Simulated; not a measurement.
Computed with an electronic-structure code on PBE0-D4/def2-TZVP structures; ΔE is electronic, products minus reactants. CBS: MP2 limit from def2 TZ/QZ plus the TZ coupled-cluster correction, frozen cores. Functionals use def2-TZVPP. One conformer a species, not always the lowest.

Consider the redistribution: `N[SiH2]C(F)[SiH3]` + `C[SiH2]O[SiH2]F` → `C[SiH2]O[SiH2]N` + `F[SiH2]C(F)[SiH3]`.

`N[SiH2]C(F)[SiH3]`:

Cartesian coordinates in Å:
```
N 0.351 -1.496 1.489
Si -0.193 0.122 1.360
C -0.767 0.671 -0.363
F -1.922 -0.064 -0.709
Si 0.509 0.474 -1.745
H 1.236 -1.781 1.103
H -0.311 -2.254 1.481
H 0.928 1.032 1.721
H -1.350 0.285 2.276
H -1.055 1.730 -0.307
H 0.954 -0.941 -1.838
H -0.062 0.891 -3.051
H 1.681 1.331 -1.416
```

`C[SiH2]O[SiH2]F`:

Cartesian coordinates in Å:
```
C 0.808 -1.757 0.074
Si 1.007 0.010 0.609
O -0.434 0.803 0.509
Si -1.519 1.508 -0.455
F -1.993 0.470 -1.573
H 0.084 -2.277 0.705
H 0.462 -1.812 -0.961
H 1.763 -2.286 0.143
H 1.998 0.710 -0.253
H 1.450 0.096 2.023
H -2.705 1.874 0.346
H -0.923 2.660 -1.166
```

`C[SiH2]O[SiH2]N`:

```xyz
14

C    -1.411    1.583   -1.682
Si   -0.896    0.040   -0.784
O     0.388    0.377    0.175
Si    1.239   -0.187    1.457
N     1.600   -1.853    1.441
H    -2.260    1.377   -2.339
H    -0.591    1.966   -2.294
H    -1.705    2.363   -0.977
H    -0.521   -1.024   -1.757
H    -2.020   -0.476    0.049
H     2.515    0.565    1.448
H     0.443    0.058    2.685
H     0.939   -2.541    1.761
H     2.280   -2.250    0.815
```

`F[SiH2]C(F)[SiH3]`:

Cartesian coordinates in Å:
```
F -0.763 -2.236 0.412
Si 0.624 -1.486 0.132
C 0.225 0.162 -0.693
F 1.469 0.750 -1.003
Si -0.802 1.380 0.335
H 1.446 -2.330 -0.765
H 1.308 -1.265 1.427
H -0.297 -0.026 -1.640
H -0.117 1.641 1.626
H -0.965 2.652 -0.414
H -2.128 0.758 0.582
```

```json
{"level": "PBE0-D4", "ΔE (kJ/mol)": "9.1"}
{"level": "B2PLYP", "ΔE (kJ/mol)": "7.5"}
{"level": "MP2/def2-TZVPP", "ΔE (kJ/mol)": "8.8"}
{"level": "CCSD/CBS(def2)", "ΔE (kJ/mol)": "8.6"}
```

Problem. What does CCSD(T)/CBS give? (Best estimate.)

Solution. The calculation gave: +8.8 kJ/mol. The listed levels differ from it by 0.3, -1.3, 0.0, -0.2 kJ/mol.

Largest T1 diagnostic among the species: 0.012.

CCSD(T)/CBS has its own doubt, a few kJ/mol and more with outer-core shells, so smaller differences from it don't rank the levels.

Wall times of runs on species here (11 to 14 atoms): PBE0-D4/def2-TZVPP single point (4 runs), 3.2 to 6 s each; PBE0-D4/def2-TZVP relaxation (4 runs), 26 s to 4 min each; PBE0-D4/def2-TZVP vibrational analysis, 4.7 min; CCSD(T)/def2-TZVPP single point (4 runs), 3.3 to 12 min each. They ran on 4 threads of various Arm Neoverse processors. The hosts were shared, and the program was a development build.
